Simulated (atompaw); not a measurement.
PBE PAW (atompaw) dataset for sulfur (S), scalar-relativistic all-electron reference.

| Property | Result |
| --- | --- |
| Element | S |
| Generator | atompaw 4.2.0.5 |
| Type | PAW |
| Functional | PBE |
| Relativity | scalar-relativistic |
| Frozen core | [Ne] |
| Valence charge | 6 |
| Reference configuration | 3s2 3p3 (charge +1) |
| Partial waves | 3s (bound): rc 1.50 bohr; 3s channel at -1.7 Ry: rc 1.65 bohr; 3p (bound): rc 1.65 bohr; 3p channel at 1.65 Ry: rc 1.65 bohr; 3d channel at 0.35 Ry: rc 1.65 bohr; 3d channel at 1.35 Ry: rc 1.65 bohr |
| Local potential | ultrasoft scheme with l = 3 at 0 Ry, radius 1.20 bohr |
| Core correction | smooth core density matched at 0.95 bohr |
| Augmentation charge | sinc compensation charge, radius 1.25 bohr; PAW radius 1.65 bohr; waves and projectors: modrrkj vanderbiltortho |

All-electron outer shells of the reference configuration (PBE, scalar-relativistic, ld1.x):

```tsv
shell	level (eV)	outermost node (bohr)	outermost maximum (bohr)
3s	-27.63	0.60	1.39
3p	-16.80	0.58	1.55
```

Does this generation succeed?

No. atompaw 4.2.0.5 stopped with "atompaw: The overlap operator has at least one negative eigenvalue!": the overlap operator built from these waves and projectors is not positive definite.

Run time: the atompaw run behind this lasted 1.3 s of wall time on one thread (processor not recorded).
